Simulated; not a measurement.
## Nudged elastic band run: CH$_{6}$NOSi, charge +1

input.yaml

```yaml
crystal:
  periodic: [false, false, false]
  atoms:
    - { symbol: "N", position_ang: [-0.931625, 0.785549, 0.330516] }
    - { symbol: Si, position_ang: [0.003506, -0.846211, 0.45738] }
    - { symbol: C, position_ang: [1.303836, -0.31176, -0.891246] }
    - { symbol: O, position_ang: [1.138168, 0.790575, -1.355342] }
    - { symbol: H, position_ang: [-0.941313, 1.352194, 1.186576] }
    - { symbol: H, position_ang: [-1.901335, 0.709282, 0.002026] }
    - { symbol: H, position_ang: [-0.377724, 1.301313, -0.399006] }
    - { symbol: H, position_ang: [0.511354, -0.922082, 1.845918] }
    - { symbol: H, position_ang: [-0.951528, -1.901644, 0.050602] }
    - { symbol: H, position_ang: [2.146673, -0.957215, -1.227404] }
total_charge: 1
basis:
  gaussian: { orbitals: def2-SVP }
hamiltonian:
  xc: pbe0
neb:
  order_check: false
  images: 7
  f_tol: 0.03
  max_iterations: 35
  initial_path: idpp
  final_atoms:
    - { symbol: "N", position_ang: [-0.88321907, 0.81780767, 0.38072985] }
    - { symbol: Si, position_ang: [0.06551026, -0.80407364, 0.52403192] }
    - { symbol: C, position_ang: [1.17706459, -0.39546202, -1.02246604] }
    - { symbol: O, position_ang: [0.94503986, 0.66387409, -1.55395156] }
    - { symbol: H, position_ang: [-1.88806536, 0.72245773, 0.19327793] }
    - { symbol: H, position_ang: [-0.43136916, 1.26133247, -0.45953945] }
    - { symbol: H, position_ang: [-0.77897794, 1.45755151, 1.17687565] }
    - { symbol: H, position_ang: [0.75015232, -0.76860525, 1.83596768] }
    - { symbol: H, position_ang: [-0.92940598, -1.8832921, 0.33263084] }
    - { symbol: H, position_ang: [1.97328248, -1.07158946, -1.40753682] }
```

Launched with:

```bash
$ dft run input.yaml --threads 1 --pin off --max-ram 2048MiB --backend cpu --events-out ev --progress --plain --runs-dir out
```

Output, in part (warnings, iteration lines, the closing report on the highest movable image, with atoms numbered from 0):

```
NEB end point (image 0): max|allowed force component| = 1.301e-2 eV/Å (the criterion of neb.relax_end_points is 1.000e-2)
NEB end point (image 8): max|allowed force component| = 7.770e-3 eV/Å (the criterion of neb.relax_end_points is 1.000e-2)
NEB iter   1: max|band force component| = 6.162e-1 eV/Å  barrier→ = 0.1516 eV  barrier← = 0.1517 eV  Δτ_max = 0.1312 Å  (242 SCF iters)
NEB iter   2: max|band force component| = 2.514e-1 eV/Å  barrier→ = 0.1129 eV  barrier← = 0.1129 eV  CI = image 4  Δτ_max = 0.1979 Å  (213 SCF iters)
NEB iter   3: max|band force component| = 1.489e0 eV/Å  barrier→ = 0.1727 eV  barrier← = 0.1728 eV  CI = image 2  Δτ_max = 0.0998 Å  (207 SCF iters)
NEB iter   4: max|band force component| = 4.045e-1 eV/Å  barrier→ = 0.1071 eV  barrier← = 0.1071 eV  CI = image 4  Δτ_max = 0.1022 Å  (210 SCF iters)
NEB iter   5: max|band force component| = 1.284e-1 eV/Å  barrier→ = 0.1066 eV  barrier← = 0.1066 eV  CI = image 4  Δτ_max = 0.0203 Å  (204 SCF iters)
NEB iter   6: max|band force component| = 5.380e-2 eV/Å  barrier→ = 0.1066 eV  barrier← = 0.1066 eV  CI = image 4  Δτ_max = 0.0165 Å  (183 SCF iters)
NEB iter   7: max|band force component| = 3.495e-2 eV/Å  barrier→ = 0.1066 eV  barrier← = 0.1066 eV  CI = image 4  Δτ_max = 0.0074 Å  (189 SCF iters)
NEB iter   8: max|band force component| = 1.955e-2 eV/Å  barrier→ = 0.1066 eV  barrier← = 0.1066 eV  CI = image 4  Δτ_max = 0.0000 Å  (352 SCF iters)
Total energy: -12527.82924771 eV, -460.3892331858 hartree
Atom 0 at    -0.770079     0.900031     0.456581 Å, force     0.000679     0.002082    -0.002235 eV/Å
Atom 1 at     0.135464    -0.766318     0.531568 Å, force     0.000288    -0.000906     0.000880 eV/Å
Atom 2 at     0.998105    -0.568836    -1.193070 Å, force    -0.000192     0.000743    -0.000206 eV/Å
Atom 3 at     0.738447     0.456983    -1.769009 Å, force     0.000003    -0.000988    -0.000345 eV/Å
Atom 4 at    -1.354003     1.104539     1.276997 Å, force    -0.000546    -0.000060     0.000031 eV/Å
Atom 5 at    -1.368155     0.950177    -0.379638 Å, force     0.000848    -0.000165     0.001086 eV/Å
Atom 6 at    -0.099425     1.672626     0.343737 Å, force    -0.001007    -0.001056     0.000918 eV/Å
Atom 7 at     0.995852    -0.650915     1.732699 Å, force     0.000067    -0.000187    -0.000153 eV/Å
Atom 8 at    -0.957686    -1.762350     0.627708 Å, force    -0.000066     0.000079     0.000050 eV/Å
Atom 9 at     1.681493    -1.335937    -1.627553 Å, force    -0.000075     0.000458    -0.000027 eV/Å
Dipole moment:    -0.522229     0.176720     0.747714 e Å
```

The run converged. A vibrational analysis at the climbing image gives one clearly imaginary mode, 176i cm⁻¹: a first-order saddle point. Limits of this set-up: the dipole of an ion depends on the origin.

Final band (atoms are numbered from 1 in the order of the input):

```json
{"image": "0", "path coordinate (Å)": "0.00", "energy (kcal/mol)": "0.0", "dihedral H5–N1–Si2–C3 (°)": "-117"}
{"image": "1", "path coordinate (Å)": "0.43", "energy (kcal/mol)": "0.3", "dihedral H5–N1–Si2–C3 (°)": "-132"}
{"image": "2", "path coordinate (Å)": "0.86", "energy (kcal/mol)": "1.1", "dihedral H5–N1–Si2–C3 (°)": "-149"}
{"image": "3", "path coordinate (Å)": "1.30", "energy (kcal/mol)": "2.1", "dihedral H5–N1–Si2–C3 (°)": "-165"}
{"image": "4", "path coordinate (Å)": "1.73", "energy (kcal/mol)": "2.5", "dihedral H5–N1–Si2–C3 (°)": "180"}
{"image": "5", "path coordinate (Å)": "2.16", "energy (kcal/mol)": "2.1", "dihedral H5–N1–Si2–C3 (°)": "165"}
{"image": "6", "path coordinate (Å)": "2.58", "energy (kcal/mol)": "1.1", "dihedral H5–N1–Si2–C3 (°)": "149"}
{"image": "7", "path coordinate (Å)": "3.01", "energy (kcal/mol)": "0.3", "dihedral H5–N1–Si2–C3 (°)": "132"}
{"image": "8", "path coordinate (Å)": "3.44", "energy (kcal/mol)": "0.0", "dihedral H5–N1–Si2–C3 (°)": "117"}
```

Run time: 5.9 min on 1 thread of Arm Neoverse N1, with other jobs on the host, peak memory 0.18 GiB.
